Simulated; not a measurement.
`[GeH3][SiH2][GeH3]` + `NC(=O)S` → `O=C(S)[NH][GeH3]` + `[SiH3][GeH3]` at 600 K and 1 bar (cleavage of the Ge–Si bond).

Calculated with an electronic-structure code (gas phase, PBE0-D4/def2-TZVP geometries, no zero-point term in ΔE). CBS: MP2 limit from def2 TZ/QZ plus the TZ coupled-cluster correction, frozen cores. For Ge outer-core shells are correlated without core-valence functions, which leaves a few kJ/mol of doubt a bond. Scalar relativity is left out up to krypton. One conformer a species, not always the lowest.

| species | CCSD(T)/CBS energy (Eh) | H − E (kJ/mol) | S (J/(mol·K)) |
| --- | --- | --- | --- |
| `[GeH3][SiH2][GeH3]` | -4446.10285 | 236.3 | 478.2 |
| `NC(=O)S` | -567.51398 | 163.2 | 359.9 |
| `O=C(S)[NH][GeH3]` | -2644.83638 | 219.4 | 454.2 |
| `[SiH3][GeH3]` | -2368.78170 | 172.3 | 364.0 |

H − E and S are ideal-gas, rigid-rotor, harmonic terms from PBE0-D4/def2-TZVP, for one conformer and one mirror image of each species. 1 Eh = 2625.50 kJ/mol, R = 8.31446 J/(mol·K).

Problem. By hand: ΔE, ΔH, ΔS and ΔG.

Solution. ΔE = (-2644.83638) + (-2368.78170) − (-4446.10285) − (-567.51398) = -0.00125 Eh = -3.3 kJ/mol. Δ(H − E) = 219.4 + 172.3 − 236.3 − 163.2 = -7.8, so ΔH = -11.1 kJ/mol. ΔS = 454.2 + 364.0 − 478.2 − 359.9 = -19.9 J/(mol·K). ΔG = -11.1 − 600 × (-19.9)/1000 = 0.8 kJ/mol.

Problem. By hand: the equilibrium constant, and the temperature at which ΔG would vanish if ΔH and ΔS stayed fixed.

Solution. log₁₀ K = −ΔG/(RT ln 10) = -0.1. ΔG = 0 at ΔH/ΔS = 558 K, though so small a ΔS makes that figure unsure.

TΔS isn't small against ΔH here. The sign of ΔG lies within the doubt. A doubt of 5 kJ/mol in ΔE shifts log₁₀ K by 0.4 here. Other conformers and mirror images would add mixing entropy, several J/(mol·K) or more a flexible species. These are equilibria of isolated gas molecules and say nothing of rates. Largest T1 diagnostic: 0.015 (customary marks: 0.02 for closed shells, 0.045 for open ones).

Wall-clock times of runs on species here (7 to 11 atoms): PBE0-D4/def2-TZVP relaxation (4 runs), 3.3 to 35 s each; PBE0-D4/def2-TZVP vibrational analysis (4 runs), 26 s to 3.6 min each. They ran on 2 to 4 threads of various Arm Neoverse and Intel Xeon processors (where recorded). Some hosts were shared with other jobs. The program was a development build.
